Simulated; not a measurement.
Reactions of AlBrH4N2 (`[NH2][Al]([NH2])[Br]`).

Gas-phase electronic energies from the program, PBE0-D4/def2-TZVP geometries. CCSD(T)/CBS adds triple-zeta CCSD(T) − MP2 to the extrapolated MP2 energy (def2 sets, frozen cores). Elements past krypton have def2 core potentials. For Br, I, Na, Sb outer-core shells are correlated without core-valence functions, which leaves a few kJ/mol of doubt a bond. Scalar relativity is left out up to krypton. One conformer a species, not always the lowest.

(1) Order these by ΔE at CCSD(T)/CBS, lowest first. (An estimate is asked.)
A. `[NH2][Al]([NH2])[Br]` + `F[Si]1(S)CC1` → `[NH2][Al]([NH2])[SH]` + `F[Si]1(Br)CC1`
B. `[NH2][Al]([NH2])[Br]` + `[CH3][SbH][SH]` → `[CH3][Al]([NH2])[Br]` + `[NH2][SbH][SH]`
C. `[NH2][Al]([NH2])[Br]` + `C[SiH](Cl)I` → `[NH2][AlH][Br]` + `NC[SiH](Cl)I`
D. `[NH2][Al]([NH2])[Br]` + `[CH3][Na]` → `[CH3][Al]([NH2])[NH2]` + `[Na][Br]`
E. `[NH2][Al]([NH2])[Br]` + `CN(C)[Si]O` → `[NH2][Al]([OH])[Br]` + `CN(C)[Si]N`

Largest T1 diagnostic: 0.013, for `[NH2][SbH][SH]`.

Answers

(1) D (-132.0 kJ/mol), E (-6.6 kJ/mol), A (+25.7 kJ/mol), B (+72.7 kJ/mol), C (+185.9 kJ/mol).

Wall-clock times of runs on species here (2 to 13 atoms): PBE0-D4/def2-TZVP relaxation (16 runs), 2.9 to 41 s each; PBE0-D4/def2-TZVP vibrational analysis (15 runs), 9 s to 3.4 min each. They ran on 2 to 4 threads of various AMD EPYC, Arm Neoverse and Intel Xeon processors (where recorded). Some hosts were shared, and the program was a development build.
